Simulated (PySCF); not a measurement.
From one molecule to another.

First species: C6H11ClO.
SMILES: `C[C@@H]1CC[C@H](CCl)O1`

Second species: C8H7FO.
Structure used (PBE0-D3(BJ)/def2-SVP), in Å, numbered top down from 1:
```
atom  x, y, z in Å
C1    -2.4361   -0.7674    0.1582
C2    -1.0860   -0.1274    0.0179
C3    -0.9667    1.2294   -0.3204
C4     0.2783    1.8377   -0.4566
C5     1.4429    1.1016   -0.2577
C6     1.3416   -0.2505    0.0810
C7     2.5358   -1.0885    0.3081
O8     2.5650   -2.2349    0.6136
F9     3.6782   -0.4060    0.1300
C10    0.0857   -0.8550    0.2169
H11   -3.0073   -0.6975   -0.7809
H12   -2.3517   -1.8298    0.4243
H13   -3.0325   -0.2688    0.9384
H14   -1.8733    1.8201   -0.4803
H15    0.3411    2.8958   -0.7203
H16    2.4251    1.5640   -0.3615
H17    0.0473   -1.9141    0.4828
```

Levels: CAM-B3LYP/def2-SVPD for HOMO energy, LUMO energy, HOMO–LUMO gap and static isotropic polarisability; TDDFT CAM-B3LYP/def2-SVPD for lowest singlet excitation. Geometries: PBE0-D3(BJ)/def2-SVP. Each species is one conformer at its optimised geometry, gas phase, non-relativistic unless stated. Electronic properties by PySCF.

The conformers computed, where there is a choice (atom-mapped SMILES and torsion angles):
- `[CH3:1][c:2]1[cH:3][cH:4][cH:5][c:6]([C:7](=[O:8])[F:9])[cH:10]1`: C5–C6–C7–O8 179°

The conformers of `C[C@@H]1CC[C@H](CCl)O1` aren't listed.

Values for the first species:

```
HOMO energy                     : -8.91 eV
LUMO energy                     : 1.24 eV
HOMO–LUMO gap                   : 10.15 eV
Lowest singlet excitation       : 7.20 eV
Static isotropic polarisability : 87.4 au
```

(1) Estimate the same properties for the second species, and the change in each.

Results:

(1) 
| property | first | second | second less first |
| --- | --- | --- | --- |
| HOMO energy | -8.91 eV | -8.84 eV | +0.07 eV |
| LUMO energy | 1.24 eV | -0.89 eV | -2.13 eV |
| HOMO–LUMO gap | 10.15 eV | 7.95 eV | -2.20 eV |
| lowest singlet excitation | 7.20 eV | 4.89 eV | -2.31 eV |
| static isotropic polarisability | 87.4 au | 96.4 au | +9.0 au |

On the first: The principal polarisabilities are 75.8, 81.8 and 104.6 au; their mean is the isotropic value. The polarisability is 12.96 Å³ as a volume (1 au = 0.148185 Å³), or 1.21 au for each of the 72 electrons.

On the second: S1 lies 3.06 eV below the HOMO–LUMO gap; its leading configuration is HOMO→LUMO, weight 0.74. The principal polarisabilities are 57.5, 107.7 and 124.0 au; their mean is the isotropic value.

Cost: of two timed runs behind this (TDDFT CAM-B3LYP/def2-SVPD; inputs of 17 to 19 atoms), the shorter took 69 s of wall time and the longer 2.4 min, on one thread of AMD EPYC 7B13 (where recorded). Some hosts were shared with other jobs, which can slow a run.
